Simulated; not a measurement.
Two isomers of CH7FSSi2: A = `CS[SiH](F)[SiH3]`, B = `C[Si](F)([SiH3])S`.

Computed with an electronic-structure code on PBE0-D4/def2-TZVP structures; ΔE is electronic, products minus reactants. CCSD(T)/CBS adds triple-zeta CCSD(T) − MP2 to the extrapolated MP2 energy (def2 sets, frozen cores). Functionals use def2-TZVPP. B3LYP here is the variant with VWN-RPA as its local correlation; programs differ in this. Each species was taken in one conformer, which may not be the lowest.

Which is lower in electronic energy at CCSD(T)/CBS, and by how much? (An estimate is asked.)

Computed: B, by 15.6 kcal/mol.

Give E(B) − E(A) in kcal/mol with ωB97M-V, CCSD(T)/def2-TZVPP, PBE-D4, B3LYP, MP2/def2-TZVPP, HF/def2-TZVPP, PBE0-D4. (Best estimate.)

The calculation gave: ωB97M-V -16.3, CCSD(T)/def2-TZVPP -15.9, PBE-D4 -15.2, B3LYP -14.8, MP2/def2-TZVPP -16.1, HF/def2-TZVPP -14.5, PBE0-D4 -15.7. None reverses the order clearly.

Largest T1 diagnostic: 0.012.

In def2-TZVPP, CCSD(T) changes the Hartree–Fock value by −1.4 kcal/mol (the triples alone add +0.1 kcal/mol) and MP2 changes it by −1.6 kcal/mol.

Wall-clock times of runs on species here (12 atoms): PBE-D4/def2-TZVPP single point (2 runs), 2.8 to 3.8 s each; CCSD(T)/def2-TZVPP single point (2 runs), 2.3 to 3.6 min each. They ran on 4 threads of Arm Neoverse V2 or Intel Xeon Platinum 8488C. The hosts were shared, and the program was a development build.
